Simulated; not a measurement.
Reactions of C₂H₉BOSi (`BC([SiH3])OC`).

Gas-phase electronic energies from the program, PBE0-D4/def2-TZVP geometries. CCSD(T)/CBS adds triple-zeta CCSD(T) − MP2 to the extrapolated MP2 energy (def2 sets, frozen cores). This one scheme is used for every species. DFT in def2-TZVPP. Elements past krypton have def2 core potentials. For Ge, W outer-core shells are correlated without core-valence functions, which leaves a few kJ/mol of doubt a bond. Scalar relativity is left out up to krypton. One conformer a species, not always the lowest.

```tsv
reaction	ωB97M-V (kcal/mol)	PBE-D4 (kcal/mol)	B2PLYP (kcal/mol)	HF/CBS(def2) (kcal/mol)	CCSD(T)/CBS(def2) (kcal/mol)
`BC([SiH3])OC` + `N[SiH](Cl)Cl` → `[SiH3]N[SiH](Cl)Cl` + `BCOC`	-13.3	-8.6	-15.1	-23.3	-14.1
`BC([SiH3])OC` + `OB(S)Cl` → `[SiH3]OB(S)Cl` + `BCOC`	-20.0	-14.3	-22.6	-32.9	-21.2
`BC([SiH3])OC` + `O[SiH2][NH][AlH2]` → `[AlH2][NH][SiH2]O[SiH3]` + `BCOC`	-25.4	-19.4	-28.1	-39.2	-26.2
`BC([SiH3])OC` + `O[SiH2]S[SiH3]` → `CO[SiH2]S[SiH3]` + `BC(O)[SiH3]`	2.9	3.6	2.9	1.1	2.9
`BC([SiH3])OC` + H₂ → `BC[SiH3]` + CH₃OH	-28.0	-24.0	-30.1	-38.3	-29.3
`BC([SiH3])OC` + `N[SiH]([SiH3])Cl` → `B[SiH]([SiH3])Cl` + `COC(N)[SiH3]`	36.4	34.7	35.1	31.5	35.1
`BC([SiH3])OC` + `[O]=[W]([OH])([F])=[S]` → `C[O][W](=[O])([F])=[S]` + `BC(O)[SiH3]`	0.1	0.3	-1.3	-2.9	-0.6
`BC([SiH3])OC` + `BOC` → `BOC[SiH3]` + `BCOC`	3.7	6.5	2.4	-3.4	3.5
`BC([SiH3])OC` + `[NH2][Al]([OH])[SH]` → `[NH2][Al]([SH])[O][SiH3]` + `BCOC`	-27.2	-21.2	-29.9	-41.3	-27.9
`BC([SiH3])OC` + `[CH3][GeH2][SH]` → `[SiH3][CH2][GeH2][SH]` + `BCOC`	-1.3	1.9	-1.9	-7.5	-2.0
```

Largest T1 diagnostic: 0.023, for `[O]=[W]([OH])([F])=[S]`.

Wall-clock times of runs on species here (2 to 14 atoms): PBE-D4/def2-TZVPP single point (25 runs), 0.1 to 4.4 s each on 2 to 4 threads; CCSD(T)/def2-TZVPP single point (25 runs), 0.1 s to 11 min each on 2 to 4 threads, plus one NVIDIA H100 GPU for 2 of the runs. They ran on various AMD EPYC and Arm Neoverse processors (where recorded). Some hosts and some GPUs were shared, and the program was a development build.
